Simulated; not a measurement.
The radon ion Rn2.75+, configuration [Hg] 6p(up 3, down 0.25) (fractional occupations, a model configuration). Calculated with a radial shooting solver on a logarithmic mesh with Libxc functionals: scalar-relativistic Kohn-Sham, PBE, spin-polarised, spherical densities, finite nucleus; Fermi nuclear charge, rms radius 5.6915 fm.

Radial electron density D(r) = 4 pi r^2 rho(r):

r (bohr),D(r) (e/bohr),spin D(r)
0.0006786,9.003,-0.0000477
0.0007837,11.08,-0.0000578
0.0009123,13.74,-0.0000704
0.001054,16.79,-0.0000840
0.001227,20.66,-0.0001000
0.001428,25.28,-0.000117
0.001649,30.45,-0.000132
0.00192,36.80,-0.000146
0.002235,44.14,-0.000152
0.002581,52.00,-0.000144
0.003005,61.19,-0.000109
0.00347,70.59,-0.0000344
0.00404,80.99,0.000116
0.004703,91.44,0.000383
0.005432,100.9,0.000802
0.006323,109.7,0.00151
0.007361,116.5,0.00261
0.008501,120.5,0.00417
0.009897,121.8,0.00656
0.01143,120.2,0.00974
0.01331,116.2,0.0143
0.01549,111.3,0.0202
0.01789,108.0,0.0269
0.02083,108.3,0.0347
0.02405,113.8,0.0419
0.028,125.6,0.0474
0.0326,141.3,0.0484
0.03765,155.6,0.0432
0.04383,164.7,0.0305
0.05102,163.5,0.0128
0.05892,153.3,-0.00220
0.0686,138.9,-0.00637
0.07922,130.6,0.00815
0.09222,133.6,0.0414
0.1074,146.3,0.0762
0.124,156.2,0.0861
0.1443,151.8,0.0582
0.168,130.1,0.0116
0.1941,105.2,-0.00228
0.2259,91.72,0.0498
0.2609,96.06,0.132
0.3038,106.8,0.166
0.3536,106.0,0.0957
0.4084,89.11,0.00455
0.4754,63.66,0.0282
0.5491,44.55,0.203
0.6392,34.70,0.396
0.7441,31.16,0.378
0.8594,27.79,0.147
1,22.02,-0.0616
1.165,15.55,0.0878
1.345,10.65,0.617
1.566,7.309,1.32
1.808,5.310,1.77
2.105,3.699,1.77
2.451,2.303,1.35
2.831,1.250,0.821
3.295,0.5326,0.378
3.836,0.1786,0.133
4.43,0.04895,0.0377
5.158,0.009001,0.00704
5.956,0.001265,0.000987
6.934,0.0001039,0.0000796

D(r) has 4 maxima, at r = 0.00974, 0.0464, 0.129, 0.326 bohr, and minima at 0.0192, 0.0825, 0.231 bohr, inside which lie 1.86, 10.92, 30.00 electrons.

Timing: the calculation behind this needed 0.32 s (wall time) on one thread (processor not recorded).
